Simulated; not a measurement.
Reactions of C₂H₆S₂Si, SMILES `[SiH3]SCC=S`.

Gas-phase electronic energies from the program, PBE0-D4/def2-TZVP geometries. CBS: MP2 limit from def2 TZ/QZ plus the TZ coupled-cluster correction, frozen cores. This one scheme is used for every species. One conformer a species, not always the lowest. Close contacts that the SMILES don't draw, and that count in the energies: S···Al 2.50 Å in `[AlH2][O]CS[SiH3]`.

Problem. Order these by ΔE at CCSD(T)/CBS, lowest first. (An estimate is asked.)
A. `[SiH3]SCC=S` + `CC#CO` → `CC#COC=S` + `CS[SiH3]`
B. `[SiH3]SCC=S` + `C=C(O)[SiH3]` → `C=C([SiH3])OC=S` + `CS[SiH3]`
C. `[SiH3]SCC=S` + NH₃ → `NCS[SiH3]` + `C=S`
D. `[SiH3]SCC=S` + `[OH][AlH2]` → `[AlH2][O]CS[SiH3]` + `C=S`

Solution. B (+1.9 kcal/mol), A (+4.9 kcal/mol), D (+13.3 kcal/mol), C (+16.7 kcal/mol).

Largest T1 diagnostic: 0.016, for `C=S`.

Wall times of runs on species here: PBE0-D4/def2-TZVP vibrational analysis (8 runs), 7.5 s to 4 min each. They ran on 2 to 4 threads of various AMD EPYC, Arm Neoverse and Intel Xeon processors (where recorded). Some shared hosts; development build.
